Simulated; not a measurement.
Ligand-field states of cis-MnBr2(acac)2 (C10H14Br2MnO4) at its PBE-D4/def2-SVP geometry (relaxed as a quartet).

```xyz
31

Mn    0.714    1.020    0.034
Br    0.399    3.207   -0.820
Br    2.849    1.435    0.973
O    -1.078    0.533   -0.603
C    -1.416    0.261   -1.807
C    -2.900    0.115   -2.031
C    -0.512    0.107   -2.880
C     0.885    0.186   -2.726
C     1.806   -0.058   -3.893
O     1.490    0.463   -1.627
H    -3.140   -0.297   -3.029
H    -3.336   -0.528   -1.240
H    -3.371    1.116   -1.929
H    -0.914   -0.134   -3.872
H     1.268   -0.419   -4.788
H     2.588   -0.787   -3.600
H     2.329    0.891   -4.136
O    -0.126    1.485    1.691
C    -0.213    0.774    2.758
C    -0.794    1.504    3.941
C     0.187   -0.572    2.865
C     0.674   -1.321    1.772
C     1.039   -2.774    1.943
O     0.852   -0.857    0.592
H    -0.976    0.836    4.802
H    -0.091    2.308    4.241
H    -1.738    2.001    3.641
H     0.067   -1.076    3.832
H     0.703   -3.184    2.913
H     2.144   -2.869    1.872
H     0.611   -3.367    1.111
```

CASSCF(3,5) on the Mn 3d shell in def2-SVP, averaged with equal weights over 10 quartets and 12 doublets, then SC-NEVPT2; no spin–orbit coupling. The space holds no ligand orbitals and no second d shell, so covalent complexes are described poorly.

Q: Estimate the states' energies above the lowest.

A: 
| state | CASSCF (eV) | NEVPT2 (eV) |
| --- | --- | --- |
| quartet 1 | 0.00 | 0.00 |
| quartet 2 | 2.48 | 3.48 |
| quartet 3 | 2.56 | 3.62 |
| quartet 4 | 2.81 | 3.99 |
| quartet 5 | 3.36 | 4.13 |
| quartet 6 | 3.95 | 4.87 |
| quartet 7 | 4.08 | 5.02 |
| quartet 8 | 6.12 | 7.18 |
| quartet 9 | 6.27 | 7.35 |
| quartet 10 | 6.39 | 7.50 |
| doublet 1 | 2.51 | 2.37 |
| doublet 2 | 2.55 | 2.38 |
| doublet 3 | 2.61 | 2.42 |
| doublet 4 | 2.62 | 2.44 |
| doublet 5 | 2.66 | 2.48 |
| doublet 6 | 3.72 | 3.67 |
| doublet 7 | 3.81 | 3.71 |
| doublet 8 | 3.83 | 3.78 |
| doublet 9 | 4.61 | 5.38 |
| doublet 10 | 4.63 | 5.53 |
| doublet 11 | 4.65 | 5.45 |
| doublet 12 | 4.70 | 5.52 |
The lowest NEVPT2 state is a quartet. It took 13 min on 2 threads of AMD EPYC 7R13 on a shared host and a share (18 GiB) of an NVIDIA H100 80GB HBM3, peak host memory 3.8 GiB.
